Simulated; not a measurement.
Reactions of Ge$_{2}$H$_{12}$Si$_{3}$, SMILES `[SiH3][SiH2][GeH2][SiH2][GeH3]`.

Isolated molecules relaxed with PBE0-D4/def2-TZVP; ΔE leaves out vibrations. CBS: MP2 limit from def2 TZ/QZ plus the TZ coupled-cluster correction, frozen cores. This one scheme is used for every species. For Ge outer-core shells are correlated without core-valence functions, which leaves a few kJ/mol of doubt a bond. Scalar relativity is left out up to krypton. One conformer a species, not always the lowest.

Question: Order these by ΔE at CCSD(T)/CBS, lowest first. (An estimate is asked.)
A. `[SiH3][SiH2][GeH2][SiH2][GeH3]` + `CBO` → `CBO[SiH2][SiH3]` + `[GeH3][SiH2][GeH3]`
B. `[SiH3][SiH2][GeH2][SiH2][GeH3]` + `BOB` → `BO[SiH2][GeH3]` + `[BH2][GeH2][SiH2][SiH3]`
C. `[SiH3][SiH2][GeH2][SiH2][GeH3]` + `[SiH3][GeH3]` → `[GeH3][SiH2][GeH2][SiH2][GeH3]` + `[SiH3][SiH3]`
D. `[SiH3][SiH2][GeH2][SiH2][GeH3]` + `[SiH3][GeH3]` → `[SiH3][GeH2][GeH2][SiH2][GeH3]` + `[SiH3][SiH3]`
E. `[SiH3][SiH2][GeH2][SiH2][GeH3]` + `C=C` → `[SiH3][SiH2][GeH3]` + `C=C[SiH2][GeH3]`

Answer: A (-37.3 kJ/mol), D (-14.9 kJ/mol), C (-0.6 kJ/mol), E (+34.0 kJ/mol), B (+68.9 kJ/mol).

Largest T1 diagnostic: 0.013, for `[BH2][GeH2][SiH2][SiH3]`.

Wall times of runs on species here: PBE0-D4/def2-TZVP vibrational analysis (8 runs), 12 s to 4.1 min each. They ran on 2 to 4 threads of various AMD EPYC, Arm Neoverse and Intel Xeon processors (where recorded). Some shared hosts; development build.
